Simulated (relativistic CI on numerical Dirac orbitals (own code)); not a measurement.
**Charge states of astatine**

These numbers are calculated, not measured: Dirac-Coulomb-Breit CI, KLI orbitals optimised for each configuration, model QED, valence Slater integrals scaled by 0.9 (own radial code, finite nucleus).

Each species is treated in one configuration, given outside its closed core. Radial values are for the open shell of highest l, unscaled and averaged over j; ζ includes the Breit term. Labels give the leading LS character, summed over repeated terms.

| Ion | Configuration | Its lowest level | LS weight (%) | g_J | g√(J(J+1)) | ζ (cm⁻¹) | ⟨r⟩ (bohr) | ⟨r²⟩ (bohr²) |
| --- | --- | --- | --- | --- | --- | --- | --- | --- |
| At24+ | 4d10.4f14.5s | 2S_1/2 | 100 | 1.999 | 1.73 |  | 0.7137 | 0.5671 |
| At25+ | 4d10.4f14 | 1S_0 | 100 |  | 0.00 |  |  |  |
| At26+ | 4d10.4f13 | 2F°_7/2 | 100 | 1.139 | 4.52 | 15320 | 0.391 | 0.1774 |
| At27+ | 4d10.4f12 | 3H_6 | 97 | 1.158 | 7.50 | 15780 | 0.3858 | 0.1724 |
| At28+ | 4d10.4f11 | 4I°_15/2 | 88 | 1.179 | 9.42 | 16250 | 0.3809 | 0.1676 |
| At29+ | 4d10.4f10 | 5I_8 | 69 | 1.202 | 10.20 | 16730 | 0.3761 | 0.1631 |
| At30+ | 4d10.4f9 | 6H°_15/2 | 55 | 1.250 | 9.98 | 17220 | 0.3715 | 0.1588 |
| At31+ | 4d10.4f8 | J = 6 (mixed) | 50 | 1.373 | 8.90 | 17710 | 0.367 | 0.1548 |
| At32+ | 4d10.4f7 | J = 7/2 (mixed) | 48 | 1.769 | 7.02 | 18220 | 0.3627 | 0.1509 |
| At33+ | 4d10.4f6 | J = 0 (mixed) | 44 |  | 0.00 | 18740 | 0.3585 | 0.1472 |
| At34+ | 4d10.4f5 | J = 5/2 (mixed) | 36 | 0.612 | 1.81 | 19270 | 0.3544 | 0.1436 |
| At35+ | 4d10.4f4 | 5I_4 | 59 | 0.706 | 3.16 | 19800 | 0.3505 | 0.1402 |
| At36+ | 4d10.4f3 | 4I°_9/2 | 69 | 0.788 | 3.92 | 20350 | 0.3466 | 0.137 |
| At37+ | 4d10.4f2 | 3H_4 | 82 | 0.834 | 3.73 | 20910 | 0.3429 | 0.1339 |
| At38+ | 4d10.4f | 2F°_5/2 | 100 | 0.852 | 2.52 | 21480 | 0.3393 | 0.1309 |
| At39+ | 4d10 | 1S_0 | 100 |  | 0.00 |  |  |  |
| At40+ | 4d9 | 2D_5/2 | 100 | 1.195 | 3.53 | 114900 | 0.357 | 0.1458 |
| At41+ | 4d8 | 3F_4 | 86 | 1.209 | 5.41 | 116700 | 0.3547 | 0.1439 |
| At42+ | 4d7 | 4F_9/2 | 57 | 1.220 | 6.07 | 118500 | 0.3524 | 0.1421 |
| At43+ | 4d6 | J = 4 (mixed) | 41 | 1.236 | 5.53 | 120300 | 0.3501 | 0.1402 |
| At44+ | 4d5 | J = 5/2 (mixed) | 26 | 1.269 | 3.75 | 122100 | 0.3479 | 0.1385 |
| At45+ | 4d4 | 3P_0 | 61 |  | 0.00 | 124000 | 0.3457 | 0.1367 |
| At46+ | 4d3 | J = 3/2 (mixed) | 43 | 0.734 | 1.42 | 125800 | 0.3435 | 0.135 |
| At47+ | 4d2 | 3F_2 | 72 | 0.769 | 1.88 | 127700 | 0.3414 | 0.1333 |

Cost: 24 timed runs behind this took 0.06 to 0.15 s of wall time each (median 0.09 s), on one thread (processor not recorded).
